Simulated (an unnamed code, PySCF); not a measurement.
This unnamed-code input computes a BLYP/def2-TZVPD energy:

Unnamed-code input:
```yaml
crystal:
  periodic: [false, false, false]
  atoms:
    - {symbol: C, position_ang: [-0.00000000, -0.00000000, -0.62581265]}
    - {symbol: N, position_ang: [0.00000000, 0.00000000, 0.53641084]}
basis:
  gaussian:
    orbitals: def2-TZVPD
hamiltonian:
  xc: {name: BLYP}
magnetization: {spin_polarized: true, initial_magnetization: 1}
output: {forces: true}
```

Task: Write the same calculation for PySCF and say what it gives.

Result: 
```python
from pyscf import gto, scf, dft

mol = gto.M(
    atom='''
    C    -0.00000000   -0.00000000   -0.62581265
    N     0.00000000    0.00000000    0.53641084
    ''',
    basis='def2-tzvpd',
    charge=0,
    spin=1,
    symmetry='C2v',
    verbose=4,
)

mf = dft.UKS(mol, xc='blyp').density_fit(auxbasis='def2-universal-jkfit')
mf.grids.level = 3
mf.conv_tol = 1e-9
mf.max_cycle = 100
mf.max_memory = 1500
mf.kernel()
if not mf.converged:
    mf = mf.newton()
    mf.kernel(mf.make_rdm1())
mf.analyze()
```
It gives -92.74042 Eh, and the unnamed code -92.74041 Eh, a difference of 0.01 mEh, from the treatment of integrals and grids.
